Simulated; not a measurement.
Isomers of C$_{3}$H$_{6}$OSi, relaxed with PBE0-D4/def2-TZVP; electronic energies, one conformer each and not always the lowest. Functionals use def2-TZVPP; CBS adds triple-zeta CCSD(T) − MP2 to the MP2 limit of def2-TZVPP and def2-QZVPP.

(1) Order them by energy at frozen-core CCSD(T)/CBS, lowest first. (An estimate is asked.)
A. `C#COC[SiH3]`
B. `C=C1[SiH2]C1O`
C. `[SiH3]C1=CCO1`
D. `OC#CC[SiH3]`
E. `C[SiH]1C=CO1`
F. `C=C=C(O)[SiH3]`
G. `O=C1CC[SiH2]1`

(2) How do B3LYP-D4, PBE-D4, MP2/CBS(def2), HF/CBS(def2) place them (kcal/mol, against `C[SiH]1C=CO1`)? (An estimate is asked.)

Answers

(1) E (0.0 kcal/mol), G (26.6 kcal/mol), F (50.5 kcal/mol), C (54.0 kcal/mol), D (57.6 kcal/mol), A (74.9 kcal/mol), B (77.4 kcal/mol).

(2) The program gave:
| isomer | B3LYP-D4 | PBE-D4 | MP2/CBS(def2) | HF/CBS(def2) |
| --- | --- | --- | --- | --- |
| `C=C1[SiH2]C1O` | 71.4 | 65.4 | 81.0 | 93.8 |
| `C=C=C(O)[SiH3]` | 45.0 | 46.6 | 54.2 | 48.2 |
| `OC#CC[SiH3]` | 54.4 | 56.2 | 58.1 | 53.2 |
| `[SiH3]C1=CCO1` | 52.1 | 50.5 | 56.4 | 54.6 |
| `C#COC[SiH3]` | 70.7 | 74.0 | 77.1 | 69.8 |
| `O=C1CC[SiH2]1` | 23.9 | 21.4 | 28.6 | 26.8 |

B3LYP here is the variant with VWN-RPA as its local correlation; programs differ in this.

Wall-clock times of runs on species here (11 atoms): PBE-D4/def2-TZVPP single point (7 runs), 1 to 2.4 s each; PBE0-D4/def2-TZVP vibrational analysis (3 runs), 1.9 to 2.4 min each. They ran on 4 threads of various AMD EPYC, Arm Neoverse and Intel Xeon processors (where recorded). Some hosts were shared, so the times are rough. The program was a development build.
